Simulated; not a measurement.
Question: Coulomb parameter of the 4d shell of the technetium ion Tc2+ in the model configuration [Kr] 4d4 5s1, as a second difference U = [E(n + 1) + E(n - 1) - 2 E(n)] / (1)^2 with all orbitals relaxed. "Bare": the charge of the atom changes with n. "Screened": the 5s shell takes up the change at fixed total charge, which measures U(4d,4d) + U(5s,5s) - 2 U(4d,5s). All-electron calculation, Dirac Kohn-Sham, PBE, spin-unpolarised, spherical densities, finite nucleus; open shells are shared between the two j in proportion to 2j + 1; Fermi nuclear charge, rms radius 4.4112 fm. Program: a radial shooting solver on a logarithmic mesh with Libxc functionals. Estimate both.

Answer: U(bare) = 12.346 eV, U(screened by 5s) = 1.705 eV.

Timing: 5 timed runs behind this took 0.11 to 0.14 s of wall time each (median 0.12 s), on one thread (processor not recorded).
